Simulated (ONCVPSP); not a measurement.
## Plane-wave convergence, ONCV potential for Tm

| Property | Result |
| --- | --- |
| Element | Tm |
| Generator | ONCVPSP 4.0.1 |
| Type | optimised norm-conserving Vanderbilt (ONCV) |
| Functional | LDA (Perdew-Wang 92) |
| Relativity | scalar-relativistic |
| Frozen core | [Kr] 4d10 |
| Valence charge | 23 |
| Reference configuration | 4f13 5s2 5p6 6s1.5 (charge +0.5) |
| Partial waves | 5s+6s: rc 1.85 bohr, ncon 4, nbas 8, qcut 5.5 1/bohr, 2 projectors; 5p: rc 2.20 bohr, ncon 4, nbas 8, qcut 7.9 1/bohr, 2 projectors, debl 4 Ha; d scattering state at 0.23 Ha: rc 2.40 bohr, ncon 4, nbas 9, qcut 4.1 1/bohr, 2 projectors, debl 2.4 Ha; 4f: rc 0.90 bohr, ncon 4, nbas 8, qcut 20.1 1/bohr, local |
| Local potential | the f channel |
| Core correction | polynomial model core, fcfact 0.75 |

In the d channel the program set the typed energies aside and used 0.050, 2.450 Ha.

For each optimised wave give the share of its norm inside rc, the residual kinetic energy above qcut (Ha) and the cutoffs (Ha) for errors of 10, 1, 0.1 and 0.01 mHa per electron.

```csv
wave,norm inside rc,residual KE,10 mHa,1 mHa,0.1 mHa,0.01 mHa
5s,0.922,1.2e-04,9.1,12.5,16.8,50.0
6s,0.047,6.4e-05,4.5,11.2,14.5,32.5
5p,0.906,6.3e-09,6.3,9.5,17.5,21.4
p projector 2,0.139,3.4e-08,7.3,17.2,21.7,25.1
d projector 1,0.126,2.6e-04,4.9,7.1,12.9,48.9
d projector 2,0.222,1.0e-02,8.5,17.2,56.8,67.6
4f,0.694,4.0e-05,144.8,166.2,184.9,not reached
```

The occupied waves need 166 Ha and 185 Ha for 1 and 0.1 mHa. Note: ghosts flagged at negative energy: s at -860.6 eV, p at -423.1 eV, d at -317.3 eV; GHOST(+) flagged for s at 64.7 eV. A true bound ghost makes a file unfit for plane-wave use. Tests left out (the all-electron energies of this program are off by 10 to 40 meV for near-neutral 4f atoms).

Time and hardware: the ONCVPSP run behind this needed 8.2 s on one thread (processor not recorded).
